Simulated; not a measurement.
Consider the substitution at a C–Ge bond: `N[C](F)(F)[GeH3]` + `N[SiH3]` → `NC(F)(F)N[SiH3]` + GeH₄.

Computed with an electronic-structure code on PBE0-D4/def2-TZVP structures; ΔE is electronic, products minus reactants. CBS: MP2 limit from def2 TZ/QZ plus the TZ coupled-cluster correction, frozen cores. This one scheme is used for every species. DFT in def2-TZVPP. For Ge outer-core shells are correlated without core-valence functions, which leaves a few kJ/mol of doubt a bond. Scalar relativity is left out up to krypton. Each species was taken in one conformer, which may not be the lowest.

```csv
species,PBE-D4 energy (Eh)
`N[C](F)(F)[GeH3]`,-2372.05553
`N[SiH3]`,-347.07433
`NC(F)(F)N[SiH3]`,-640.08380
GeH₄,-2079.06008
```

Question: Work out ΔE.

Answer: ΔE = (-640.08380) + (-2079.06008) − (-2372.05553) − (-347.07433) = -0.01402 Eh = -36.8 kJ/mol. CCSD(T)/CBS gives -38.6 kJ/mol.

Largest T1 diagnostic among the species: 0.012.

The D4 term adds −4.0 kJ/mol with B3LYP and −2.2 kJ/mol with PBE0; it sums over pairs of atoms, weighted by their polarisabilities, and B3LYP, whose exchange is more repulsive, gets the larger term. In def2-TZVPP, CCSD(T) changes the Hartree–Fock value by +10.5 kJ/mol (the triples alone add +0.9 kJ/mol) and MP2 changes it by +11.5 kJ/mol. From PBE to PBE0 (25 % exact exchange), in def2-TZVPP and without D4, ΔE moves by −8.6 kJ/mol.

B3LYP here is the variant with VWN-RPA as its local correlation; programs differ in this.

Wall-clock times of runs on species here (5 to 12 atoms): PBE-D4/def2-TZVPP single point (4 runs), 0.65 to 7.5 s each; PBE0-D4/def2-TZVPP single point (4 runs), 0.6 to 9.6 s each; PBE0-D4/def2-TZVP vibrational analysis (2 runs), 15 to 17 s each; CCSD(T)/def2-TZVPP single point (4 runs), 2.8 s to 7.5 min each. They ran on 2 to 4 threads of Arm Neoverse V2 or Intel Xeon at 2.5 GHz (where recorded). Some hosts were shared with other jobs. The program was a development build.
